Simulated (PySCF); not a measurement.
A PySCF script (with the pyscf-properties extension) for the NMR shieldings of `C[CH](C)[GeH]1[CH2]C[CH2]1`, C$_{6}$H$_{14}$Ge, on a PBE0-D3(BJ)/def2-SVP geometry:

```python
import basis_set_exchange as bse
import numpy as np
from pyscf import gto, dft
from pyscf.prop import nmr

atoms = """
C    -2.695550    1.075654   -0.097037
C    -2.040353   -0.277763   -0.355172
C    -2.066146   -1.172715    0.878293
Ge   -0.199784   -0.031115   -1.016818
C     1.083961   -1.540452   -1.016800
C     2.113291   -0.597419   -0.346155
C     1.217241    0.513012    0.256754
H    -2.718503    1.704725   -1.000788
H    -2.158425    1.638784    0.684642
H    -3.736641    0.954033    0.248641
H    -2.582594   -0.783525   -1.174354
H    -1.496692   -0.726960    1.711072
H    -1.636947   -2.167077    0.679713
H    -3.098545   -1.323608    1.237432
H    -0.213340    0.790116   -2.328862
H     0.743067   -2.332402   -0.330859
H     1.398911   -2.010619   -1.958797
H     2.768599   -0.161124   -1.117660
H     2.776880   -1.093246    0.383855
H     1.629728    1.531324    0.236979
H     0.913560    0.282439    1.290586
"""
names = dict.fromkeys(["C", "Ge", "H"], "pcSseg-1")
basis = {el: gto.basis.parse(bse.get_basis(n, elements=[el], fmt="nwchem")) for el, n in names.items()}
mol = gto.M(atom=atoms, basis=basis, charge=0, verbose=0)
mf = dft.RKS(mol, xc="PBE0")
mf.grids.level = 2
mf.grids.alignment = dft.numint.BLKSIZE   # the property module wants whole blocks of grid points
mf.conv_tol = 1e-9
mf.kernel()

calc = nmr.RKS(mf)   # GIAO
C = mf.mo_coeff
Co = C[:, mf.mo_occ > 0]
resp = mf.gen_response(singlet=True, hermi=2)
def vind(x):   # induced exchange potential for any number of trial vectors
    d = np.einsum("pi,xij,qj->xpq", C, 2 * x.reshape(-1, C.shape[1], Co.shape[1]), Co, optimize=True)
    return np.einsum("xpq,pi,qj->xij", resp(d - d.transpose(0, 2, 1)), C, Co, optimize=True).ravel()
mo1, _ = nmr.rhf.solve_mo1(calc, with_cphf=vind)
sigma = calc.kernel(mo1)
for i, s in enumerate(sigma):   # ppm
    w = np.linalg.eigvalsh((s + s.T) / 2)
    print("%2d %-2s iso %8.1f  s11 %8.1f  s22 %8.1f  s33 %8.1f" % (i, mol.atom_pure_symbol(i), w.mean(), *w))
```

Question: What does it print?

Answer: 
```
 0 C  iso    164.9  s11    148.7  s22    159.4  s33    186.8
 1 C  iso    165.2  s11    161.8  s22    164.9  s33    169.0
 2 C  iso    164.6  s11    151.7  s22    158.6  s33    183.5
 3 Ge iso   1334.6  s11   1226.4  s22   1355.2  s33   1422.2
 4 C  iso    167.3  s11    137.4  s22    173.1  s33    191.4
 5 C  iso    160.5  s11    138.4  s22    169.1  s33    173.9
 6 C  iso    170.4  s11    140.2  s22    173.8  s33    197.3
 7 H  iso     30.1  s11     24.7  s22     28.3  s33     37.3
 8 H  iso     30.5  s11     26.1  s22     29.6  s33     35.7
 9 H  iso     30.1  s11     25.5  s22     27.1  s33     37.7
10 H  iso     30.2  s11     27.1  s22     27.2  s33     36.5
11 H  iso     30.2  s11     25.9  s22     29.6  s33     35.3
12 H  iso     29.8  s11     24.4  s22     28.9  s33     36.2
13 H  iso     30.0  s11     25.4  s22     27.3  s33     37.4
14 H  iso     26.4  s11     20.2  s22     22.5  s33     36.5
15 H  iso     29.7  s11     25.8  s22     28.7  s33     34.5
16 H  iso     30.0  s11     25.3  s22     26.4  s33     38.2
17 H  iso     29.1  s11     25.1  s22     27.0  s33     35.1
18 H  iso     29.2  s11     23.9  s22     26.3  s33     37.4
19 H  iso     30.1  s11     25.2  s22     26.8  s33     38.2
20 H  iso     29.7  s11     25.8  s22     28.9  s33     34.3
```

These numbers come from an equivalent density-fitted implementation of the same equations, which agrees with the script to about 0.01 ppm for H and up to a few tenths of a ppm for heavy atoms, so last digits may differ.

Question: Turn these shieldings into chemical shifts. Shifts are taken against calculated references (same method and geometry level): TMS for $^{13}$C (σ = 184.41 ppm) and $^{1}$H (σ = 31.27 ppm); GeMe4 for $^{73}$Ge (σ = 1330.28 ppm).

Answer: Averaging equivalent atoms: C 5: 23.9; C 0/2: 19.6; C 1: 19.2; C 4/6: 15.6; Ge 3: -4; H 14: 4.90; H 17: 2.20; H 18: 2.09; H 15/20: 1.58; H 16/19: 1.25; H 7/8/9/11/12/13: 1.14; H 10: 1.02 ppm. 

Relativistic effects, spin–orbit coupling among them, are left out; they matter for Ge and for the light atoms bonded to it.

Size and cost of the density-fitted run: 213 basis functions, 54 s wall time on 1 thread of an x86-64 server CPU, shared host.
